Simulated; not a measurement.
Values are calculated unless marked as measured or tabulated.
Ho21+, configuration [Ar] 3d10 4s2 4p5.5 4d10 5p0.5 (fractional occupations, a model configuration).

Level of theory: scalar-relativistic Kohn-Sham, SCAN, spin-polarised, spherical densities, finite nucleus; open shells are filled with parallel spins first (spin-orbit coupling, left out, can overturn this in heavy ions); meta-GGA in the generalised Kohn-Sham scheme; Fermi nuclear charge, rms radius 5.2022 fm (a radial shooting solver on a logarithmic mesh with Libxc functionals).

Energy parts (eV):
part                      energy
total                 -338599.57
kinetic                366556.37
electron-nucleus      -801254.20
Hartree                102856.44
exchange-correlation    -6758.18

Orbitals (lengths in bohr, moments of r in powers of bohr):
| orbital | occ. | eigenvalue (eV) | <r^2> | <r^4> |
|---|---|---|---|---|
| 1s up | 1 | -56164.31 | 0.0005883 | 9.265e-07 |
| 1s down | 1 | -56163.83 | 0.0005883 | 9.265e-07 |
| 2s up | 1 | -9918.100 | 0.009167 | 0.0001448 |
| 2s down | 1 | -9917.821 | 0.009167 | 0.0001448 |
| 2p up | 3 | -8850.468 | 0.007447 | 0.0001098 |
| 2p down | 3 | -8850.022 | 0.007447 | 0.0001098 |
| 3s up | 1 | -2696.871 | 0.05993 | 0.005407 |
| 3s down | 1 | -2696.594 | 0.05993 | 0.005404 |
| 3p up | 3 | -2368.132 | 0.06027 | 0.005694 |
| 3p down | 3 | -2367.734 | 0.06026 | 0.005691 |
| 3d up | 5 | -1951.752 | 0.05041 | 0.004480 |
| 3d down | 5 | -1951.253 | 0.05041 | 0.004478 |
| 4s up | 1 | -979.1475 | 0.2761 | 0.1075 |
| 4s down | 1 | -977.6248 | 0.2763 | 0.1077 |
| 4p up | 3 | -864.1130 | 0.3011 | 0.1300 |
| 4p down | 2.5 | -862.6186 | 0.3012 | 0.1300 |
| 4d up | 5 | -709.2692 | 0.3254 | 0.1587 |
| 4d down | 5 | -707.7328 | 0.3250 | 0.1581 |
| 5p up | 0.5 | -432.3427 | 1.095 | 1.620 |

The highest occupied level is 5p up at -432.34 eV. Summed over all electrons, <r^2> = 7.058 bohr^2, which gives a Langevin (diamagnetic) susceptibility term of -5.59 x 10^-6 cm^3/mol. The density falls to 0.001 e/bohr^3 at r = 1.74 bohr. The electron density at the nucleus is 8.468e+05 e/bohr^3 (large components only). Spin moment in Bohr magnetons: 1. The spin density at the nucleus is 8.207 e/bohr^3 (1s -2.186, 2s 0.628, 3s 5.038, 4s 4.727).

Empty levels of this run are not shown, since the potential may be unsettled where no density lies.

Time and hardware: the run behind this took 0.16 s of wall time on one thread (processor not recorded).
